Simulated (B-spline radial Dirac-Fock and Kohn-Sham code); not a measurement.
# Muonic X-ray lines of ²⁶⁹Sg

Nucleus: ²⁶⁹Sg, uniformly charged sphere, rms radius 5.9666 fm (empirical formula).

Input file task.json (cfg lists n, l and occupation; rrms is the nuclear radius in fm):

```json
{"items": [{
  "Z": 106,
  "q": 0,
  "cfg": [[1, 0, 2], [2, 0, 2], [2, 1, 6], [3, 0, 2], [3, 1, 6], [3, 2, 10], [4, 0, 2], [4, 1, 6], [4, 2, 10], [4, 3, 14], [5, 0, 2], [5, 1, 6], [5, 2, 10], [5, 3, 14], [6, 0, 2], [6, 1, 6], [6, 2, 4], [7, 0, 2]],
  "A": 269,
  "rrms": 5.9666,
  "do": "muonic",
  "nuclei": [[269, 269.128495, 5.9666, "empirical formula", "sphere"]]
}]}
```

Launch: `python xray2_run.py task.json out`

Calculated with a radial atomic solver, using the Dirac equation of a negative muon with reduced mass in the field of a spherical finite nucleus, with the Uehling potential to all orders; nuclear polarisation, deformation, hyperfine structure, self-energy, higher-order vacuum polarisation, relativistic recoil and electron screening are left out. For strongly deformed nuclei the low levels mix with nuclear rotations, which this model lacks.

```
    transition  energy (keV)  point nucleus, no QED (keV)
 2p3/2 → 1s1/2          7240                        30460
 2p1/2 → 1s1/2          6936                        28520
 3p3/2 → 1s1/2         11240                        34980
 3d5/2 → 2p3/2          3823                         4648
 3d3/2 → 2p1/2          4015                         6457
 4f7/2 → 3d5/2          1577                         1577
 4f5/2 → 3d3/2          1663                         1682
 5g9/2 → 4f7/2         726.2                        722.1
6h11/2 → 5g9/2         391.9                        390.2
```

The 2p fine-structure splitting is 303.7 keV, and 2s lies 2240 keV above 2p1/2.
